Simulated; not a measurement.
A set of 12 reactions (substitution), with CCSD(T)/CBS values in kJ/mol:

```tsv
reaction	ΔE
`CCCCC(C)C` + `CC(C)CCS` → `CC(C)CCSCCC(C)C` + `CC`	3.2
`C#[C][SnH2][C]#C` + `O[SiH3]` → `C#CO[SiH3]` + `C#[C][SnH3]`	117.0
`FC/C=C(/F)C(F)F` + H–F → `FCC=C(F)F` + `FCF`	31.7
`C=C(C)CS` + `C=N` → `C=NC(=C)C` + CH₃SH	5.4
`C=C(C)C=S` + `S[Si]S` → `CS[Si]S` + `C=CC=S`	25.0
`NC(F)OCS` + H₂S → `NC(F)S` + `OCS`	32.7
`Cl[C]1=[CH][GeH2]1` + H–F → `F[C]1=[CH][GeH2]1` + HCl	37.3
`C[Si]1(Br)BC1` + `C=N` → `C=NC` + `Br[SiH]1BC1`	63.6
`BO[SiH2]C` + `BC(O)[SiH3]` → `BC([SiH3])OC` + `BO[SiH3]`	93.3
`BN(C)CC` + `O[Si](Cl)(Cl)Cl` → `CO[Si](Cl)(Cl)Cl` + `BNCC`	22.7
`CB(F)CCl` + H₂Te → `ClC[TeH]` + `CBF`	47.7
`CO[SiH2]N[SiH2]Cl` + `C[S][Mg][SH]` → `C[S][Mg][S]C` + `O[SiH2]N[SiH2]Cl`	-22.7
```

Gas-phase electronic energies from the program, PBE0-D4/def2-TZVP geometries. CCSD(T)/CBS is the MP2 limit (def2-TZVPP, def2-QZVPP) plus CCSD(T) − MP2 in def2-TZVPP, frozen cores. This one scheme is used for every species. DFT in def2-TZVPP. B3LYP here is the variant with VWN-RPA as its local correlation; programs differ in this. def2 core potentials past Kr. For Br, Ge, Mg, Sn, Te outer-core shells are correlated without core-valence functions, which leaves a few kJ/mol of doubt a bond. Scalar relativity is left out up to krypton. One conformer a species, not always the lowest.

Problem. Give the mean, mean absolute and largest difference (level minus CCSD(T)/CBS, kJ/mol) for: r2SCAN-D4, PBE0-D4, B3LYP-D4, ωB97M-V, B2PLYP, PBE, r2SCAN, B3LYP, HF/def2-TZVPP, SCS-MP2/def2-TZVPP, CCSD/def2-TZVPP, HF/def2-QZVPP, HF/CBS(def2), MP2/CBS(def2). (An estimate is asked.)

Solution. The program gave:
| level | mean | mean absolute | largest |
| --- | --- | --- | --- |
| r2SCAN-D4 | -4.6 | 7.3 | -23.8 |
| PBE0-D4 | -4.5 | 6.4 | -27.4 |
| B3LYP-D4 | -5.9 | 8.2 | -25.9 |
| ωB97M-V | -2.6 | 5.9 | -17.0 |
| B2PLYP | -4.4 | 6.3 | -15.3 |
| PBE | -8.3 | 9.7 | -32.3 |
| r2SCAN | -4.9 | 7.5 | -24.0 |
| B3LYP | -7.7 | 10.4 | -26.4 |
| HF/def2-TZVPP | -5.1 | 13.3 | -28.4 |
| SCS-MP2/def2-TZVPP | -0.9 | 2.4 | -8.2 |
| CCSD/def2-TZVPP | 0.1 | 5.1 | -9.2 |
| HF/def2-QZVPP | -5.3 | 13.3 | -28.7 |
| HF/CBS(def2) | -5.4 | 13.3 | -28.7 |
| MP2/CBS(def2) | 1.2 | 5.1 | 13.6 |

The largest T1 diagnostic in the set is 0.016, for `C=CC=S` (customary mark 0.02).

CCSD(T)/CBS is a level of theory with its own doubt, and the functionals carry their triple-zeta basis error, so these figures describe this set and don't rank the functionals.

Wall-clock times of runs on species here (2 to 33 atoms): PBE0-D4/def2-TZVPP single point (46 runs), 0.15 to 10 s each on 2 to 11 threads, plus one NVIDIA H100 GPU for 4 of the runs; B97M-V/def2-TZVPP single point (35 runs), 0.45 to 25 s each on 2 to 8 threads, plus one NVIDIA H100 GPU for 2 of the runs; MP2/def2-QZVPP single point (33 runs), 4.2 to 73 s each on 2 to 11 threads, plus one NVIDIA H100 GPU for 4 of the runs; PBE0-D4/def2-TZVP vibrational analysis (33 runs), 1.2 s to 17 min each on 2 to 8 threads. They ran on various AMD EPYC, Arm Neoverse and Intel Xeon processors (where recorded). Some hosts and some GPUs were shared, so the times are rough. The program was a development build.
